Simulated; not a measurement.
Gas-phase electronic energies from the program, PBE0-D4/def2-TZVP geometries. CCSD(T)/CBS adds triple-zeta CCSD(T) − MP2 to the extrapolated MP2 energy (def2 sets, frozen cores). DFT in def2-TZVPP. B3LYP here is the variant with VWN-RPA as its local correlation; programs differ in this. One conformer a species, not always the lowest.

Consider the formal exchange of groups at a C–B bond: `C=CB(C)Cl` + `CCCC` → `C=CCCCC` + `CBCl`.

Problem. Is it downhill or uphill in electronic energy at CCSD(T)/CBS, and by how much? (Best estimate.)

Solution. The calculation gave: Uphill: ΔE = +0.56 eV.

Problem. What do these levels give: PBE-D4, PBE0-D4, B3LYP-D4, B2PLYP, PBE0, HF/def2-TZVPP, MP2/def2-TZVPP, SCS-MP2/def2-TZVPP, CCSD/def2-TZVPP, MP2/def2-QZVPP, SCS-MP2/def2-QZVPP, CCSD/CBS(def2)? (An estimate is asked.)

Solution. Computed: PBE-D4 0.58, PBE0-D4 0.58, B3LYP-D4 0.58, B2PLYP 0.60, PBE0 0.60, HF/def2-TZVPP 0.60, MP2/def2-TZVPP 0.56, SCS-MP2/def2-TZVPP 0.55, CCSD/def2-TZVPP 0.55, MP2/def2-QZVPP 0.56, SCS-MP2/def2-QZVPP 0.56, CCSD/CBS(def2) 0.56 eV.

Largest T1 diagnostic among the species: 0.011.

The D4 term adds −0.03 eV with B3LYP and −0.02 eV with PBE0; it sums over pairs of atoms, weighted by their polarisabilities, and B3LYP, whose exchange is more repulsive, gets the larger term. In def2-TZVPP, CCSD(T) changes the Hartree–Fock value by −0.05 eV (the triples alone add +0.00 eV) and MP2 changes it by −0.04 eV.

Wall-clock times of runs on species here (7 to 18 atoms): PBE0-D4/def2-TZVPP single point (4 runs), 1.9 to 11 s each on 2 to 4 threads, plus one NVIDIA H100 GPU for one of the runs; PBE0-D4/def2-TZVP vibrational analysis (3 runs), 52 s to 3.1 min each on 2 to 4 threads. They ran on AMD EPYC 7R13 or Arm Neoverse V2 (where recorded). Some hosts and some GPUs were shared, so the times are rough. The program was a development build.
